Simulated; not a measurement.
Relaxation path of C3H8Ga2 (drawn as [CH3][Ga]([CH3])[C][GaH2]). Level of theory: PBE/def2-TZVP, restricted as run.

```xyz
13

Ga     2.6129    -1.3163    -0.2800
C     -0.5546     2.1937    -0.0263
C     -1.5816    -1.0876     0.1856
Ga    -0.1879     0.2347    -0.0201
C      1.5977    -0.2762     1.1354
H      2.0266    -2.7067    -0.5917
H      3.6512    -0.6013    -1.0139
H      0.1017     2.7491     0.6616
H     -1.6107     2.3530     0.3003
H     -0.3705     2.6387    -1.0310
H     -1.8491    -1.5296    -0.8122
H     -1.3365    -1.9796     0.8106
H     -2.4993    -0.6718     0.6816
```
Charge 0, spin multiplicity 1.

Energy above the end point at the optimiser's evaluations (trial steps that it rejected included):

```tsv
evaluation	kcal/mol
1	24.63
2	8.00
3	2.98
5	1.41
6	1.16
7	0.85
8	0.67
10	0.47
11	0.31
12	0.25
13	0.21
15	0.14
16	0.12
17	0.11
18	0.12
20	0.06
21	0.04
22	0.04
23	0.03
25	0.02
26	0.02
27	0.01
28	0.01
30	0.00
31	0.00
32	0.00
33	0.00
35	0.00
36	0.00
37	0.00
```

Distances along the way (Å):

```json
[
 {"evaluation": "1", "Ga4–C5": "2.19", "Ga1–C5": "2.03", "Ga1–H7": "1.46"},
 {"evaluation": "8", "Ga4–C5": "1.89", "Ga1–C5": "1.88", "Ga1–H7": "1.58"},
 {"evaluation": "15", "Ga4–C5": "1.87", "Ga1–C5": "1.86", "Ga1–H7": "1.57"},
 {"evaluation": "22", "Ga4–C5": "1.87", "Ga1–C5": "1.86", "Ga1–H7": "1.57"},
 {"evaluation": "29", "Ga4–C5": "1.87", "Ga1–C5": "1.86", "Ga1–H7": "1.57"},
 {"evaluation": "37", "Ga4–C5": "1.87", "Ga1–C5": "1.86", "Ga1–H7": "1.57"}
]
```

Outcome: the intended bonds are there; minimum (C2v). The multiplicity was held at 1; other spin states were not compared, and one may lie lower. Another start of this set ends 68.1 kcal/mol lower at this level ([CH2]1[CH2][GaH][CH2][GaH]1; C1).
